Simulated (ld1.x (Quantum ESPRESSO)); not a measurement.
## Cutoff test, iron, ultrasoft

ld1.x (Quantum ESPRESSO) 7.5 input, shortened:

```
&input
   title='Fe', zed=26., rel=1, dft='PBE', iswitch=3,
   config='[Ar] 3d6 4s1 4p0'
 /
 &inputp
   pseudotype=3, tm=.true., lloc=-1, rcloc=1.70,
   nlcc=.true., rcore=0.95,
   which_augfun='PSQ', rmatch_augfun=1.00
 /
6
3S  1  0   2.00   0.00  1.15  1.30  0.0
4S  2  0   1.00   0.00  1.15  1.30  0.0
3P  2  1   6.00   0.00  1.00  1.06  0.0
4P  3  1   0.00   0.00  1.00  1.06  0.0
3D  3  2   6.00   0.00  1.00  1.35  0.0
3D  3  2   0.00   0.70  1.00  1.35  0.0
 &test
   configts(1)='3s2 3p6 3d6 4s1 4p0'
 /
```

The pseudo-atom Hamiltonian at the reference potential is diagonalised in spherical Bessel functions j_l(qr) that vanish at 20 bohr, with q² up to the cutoff. All-electron valence levels (Ry): 3s -7.5368, 4s -0.9061, 3p -5.0407, 4p -0.5394, 3d -1.1727.

Question: How do the lowest levels (Ry) of each channel move with the cutoff, and are there ghosts?

Answer:

| cutoff (Ry) | s #1 | s #2 | s #3 | p #1 | p #2 | p #3 | d #1 | d #2 | f #1 | f #2 | Σ f·Δε (mRy) |
| --- | --- | --- | --- | --- | --- | --- | --- | --- | --- | --- | --- |
| 8 | -6.7559 | -0.7607 | -0.2150 | -2.1932 | -0.3508 | -0.1142 | -0.2597 | -0.0882 | -0.0545 | 0.0415 | 24274.3 |
| 15 | -7.3658 | -0.8377 | -0.2319 | -3.5157 | -0.4382 | -0.1360 | -0.3651 | -0.1168 | -0.0545 | 0.0415 | 14410.1 |
| 25 | -7.5203 | -0.8753 | -0.2400 | -4.4424 | -0.4948 | -0.1493 | -0.7644 | -0.1613 | -0.0545 | 0.0415 | 6106.9 |
| 40 | -7.5362 | -0.9008 | -0.2456 | -4.9158 | -0.5273 | -0.1568 | -1.1287 | -0.1788 | -0.0545 | 0.0415 | 1023.3 |
| 60 | -7.5367 | -0.9065 | -0.2469 | -5.0335 | -0.5383 | -0.1593 | -1.1721 | -0.1810 | -0.0545 | 0.0415 | 50.5 |
| 90 | -7.5368 | -0.9066 | -0.2470 | -5.0400 | -0.5396 | -0.1596 | -1.1728 | -0.1811 | -0.0545 | 0.0415 | 6.6 |
| 120 | -7.5369 | -0.9067 | -0.2470 | -5.0407 | -0.5396 | -0.1596 | -1.1730 | -0.1811 | -0.0545 | 0.0415 | 1.6 |
| 180 | -7.5369 | -0.9067 | -0.2470 | -5.0408 | -0.5396 | -0.1596 | -1.1731 | -0.1811 | -0.0545 | 0.0415 | 0.4 |
| 400 | -7.5369 | -0.9067 | -0.2470 | -5.0408 | -0.5396 | -0.1596 | -1.1731 | -0.1811 | -0.0545 | 0.0415 | 0.0 |

Result: no extra level below or beside the all-electron valence levels (s, p, d, f tested); 10 mRy is reached at 80 Ry and 1 mRy at 140 Ry.

The calculation behind this needed 1.7 s (wall time) on one thread (processor not recorded).
